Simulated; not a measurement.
Reactions of CH$_{9}$AlSSi$_{2}$ (`[SiH3][CH2][AlH][S][SiH3]`).

Computed with an electronic-structure code on PBE0-D4/def2-TZVP structures; ΔE is electronic, products minus reactants. CCSD(T)/CBS is the MP2 limit (def2-TZVPP, def2-QZVPP) plus CCSD(T) − MP2 in def2-TZVPP, frozen cores. This one scheme is used for every species. Functionals use def2-TZVPP. B3LYP here is the variant with VWN-RPA as its local correlation; programs differ in this. Elements past krypton have def2 core potentials. For Br, Te outer-core shells are correlated without core-valence functions, which leaves a few kJ/mol of doubt a bond. Scalar relativity is left out up to krypton. One conformer a species, not always the lowest. Close contacts that the SMILES don't draw, and that count in the energies: H···Al 1.98 Å in `[CH3][AlH][SiH2]S[SiH3]`; H···Al 2.00 Å in `N[SiH2][AlH][S][SiH3]`; Al···S 2.52 Å in `C[SiH](S)[SiH2][AlH2]`.

```tsv
reaction	CCSD(T)/CBS(def2) (kcal/mol)
`[SiH3][CH2][AlH][S][SiH3]` → `[CH3][AlH][SiH2]S[SiH3]`	?
`[SiH3][CH2][AlH][S][SiH3]` + H–F → `[F][AlH][CH2][SiH3]` + `[SiH3]S`	-14.1
`[SiH3][CH2][AlH][S][SiH3]` + `NN` → `NN[SiH3]` + `[CH3][AlH][S][SiH3]`	-6.7
`[SiH3][CH2][AlH][S][SiH3]` + HCl → `[SiH3][CH2][AlH][Cl]` + `[SiH3]S`	?
`[SiH3][CH2][AlH][S][SiH3]` + `N[SiH3]` → `N[SiH2][AlH][S][SiH3]` + `C[SiH3]`	?
`[SiH3][CH2][AlH][S][SiH3]` + CH₃OH → `C[O][AlH][S][SiH3]` + `C[SiH3]`	-28.5
`[SiH3][CH2][AlH][S][SiH3]` + HBr → `[SiH3][CH2][AlH][Br]` + `[SiH3]S`	-10.2
`[SiH3][CH2][AlH][S][SiH3]` → `C[SiH](S)[SiH2][AlH2]`	19.3
`[SiH3][CH2][AlH][S][SiH3]` + H₂Te → `[SiH3][CH2][AlH][TeH]` + `[SiH3]S`	-0.1
`[SiH3][CH2][AlH][S][SiH3]` + H–F → `[F][AlH][S][SiH3]` + `C[SiH3]`	-40.2
```

Q: Fill in the missing values. (An estimate is asked.)

A: The calculation gave: `[SiH3][CH2][AlH][S][SiH3]` → `[CH3][AlH][SiH2]S[SiH3]`: +13.6 kcal/mol; `[SiH3][CH2][AlH][S][SiH3]` + HCl → `[SiH3][CH2][AlH][Cl]` + `[SiH3]S`: -9.8 kcal/mol; `[SiH3][CH2][AlH][S][SiH3]` + `N[SiH3]` → `N[SiH2][AlH][S][SiH3]` + `C[SiH3]`: +3.9 kcal/mol.

Largest T1 diagnostic: 0.013, for `C[SiH](S)[SiH2][AlH2]`.

Wall-clock times of runs on species here (2 to 14 atoms): PBE0-D4/def2-TZVPP single point (21 runs), 0.15 to 8.5 s each; CCSD(T)/def2-QZVPP single point (7 runs), 0.75 s to 3.7 min each; MP2/def2-QZVPP single point (13 runs), 5.5 to 48 s each; PBE0-D4/def2-TZVP vibrational analysis (16 runs), 1.2 s to 5.4 min each; PBE0-D4/def2-TZVP relaxation (21 runs), 0.65 s to 1.9 min each; CCSD(T)/def2-TZVPP single point (21 runs), 0.25 s to 20 min each. They ran on 2 to 4 threads of various AMD EPYC, Arm Neoverse and Intel Xeon processors (where recorded). Some hosts were shared, and the program was a development build.
